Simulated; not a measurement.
Basis-set extrapolation for C$_{2}$H$_{7}$Al$_{2}$NO (PBE0-D4/def2-TZVP geometry, frozen core). Multiplicity 1, RHF reference.

|  | def2-TZVPP | def2-QZVPP |
| --- | --- | --- |
| HF | -693.062832 | -693.087264 |
| MP2 correlation | -0.912106 | -0.978328 |
| CCSD(T) correlation | -1.001629 | not run |

Energies in hartree. Use E(X) = E(∞) + A·exp(−7.88·√X) for Hartree–Fock and E(X) = E(∞) + B·X^(−2.97) for correlation, with X = 3 and 4, and add CCSD(T) minus MP2 of the smaller set to the MP2 limit.

What is the CCSD(T) energy at the basis-set limit?

HF limit: -693.087264 + (-0.024432) × 0.13774 = -693.09063. MP2 limit: -0.978328 + (-0.066222) × 0.74074 = -1.02738. Higher-order term: -1.001629 − (-0.912106) = -0.08952. Total: -694.20753 hartree, 3.89 eV below CCSD(T)/def2-TZVPP.

Wall times of runs on this molecule (13 atoms): PBE0-D4/def2-TZVPP single point, 2.8 s; CCSD(T)/def2-TZVPP single point, 3.6 min. They ran on 4 threads of Intel Xeon 6975P-C. The hosts were shared, so the times are rough. The program was a development build.
